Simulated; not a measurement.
Ionisation of neutral radium, [Rn] 7s2, to [Rn] 7s1 as the strength of local exchange is varied. Calculated with a radial shooting solver on a logarithmic mesh with Libxc functionals: scalar-relativistic Kohn-Sham, Slater X-alpha exchange (alpha = 2/3 is LDA exchange), no correlation, spin-polarised, spherical densities, finite nucleus; Fermi nuclear charge, rms radius 5.7211 fm.

alpha  E(Ra) (hartree)  exchange (hartree)  IE (eV)  -e of the level emptied (eV)  <r> of it (bohr)
0.586      -24890.5281           -363.2717    4.185                    2.320 (7s)             4.979
0.622      -24913.0151           -385.9362    4.326                    2.460 (7s)             4.914
0.667      -24941.1525           -414.3233    4.506                    2.641 (7s)             4.836
0.72       -24974.3327           -447.8375    4.723                    2.861 (7s)             4.749
0.738      -24985.6115           -459.2394    4.798                    2.937 (7s)             4.720
0.75       -24993.1335           -466.8463    4.848                    2.988 (7s)             4.701
0.841      -25050.2486           -524.6770    5.236                    3.387 (7s)             4.564
1.031      -25169.9175           -646.2484    6.094                    4.285 (7s)             4.309

NIST Atomic Spectra Database: 5.278 eV (measured). The Delta-SCF value meets it near alpha = 0.85.

Beside tabulated values, note that scalar-relativistic runs lack spin-orbit coupling.

Timing: 16 timed runs behind this took 0.32 to 0.36 s of wall time each (median 0.33 s), on one thread (processor not recorded).
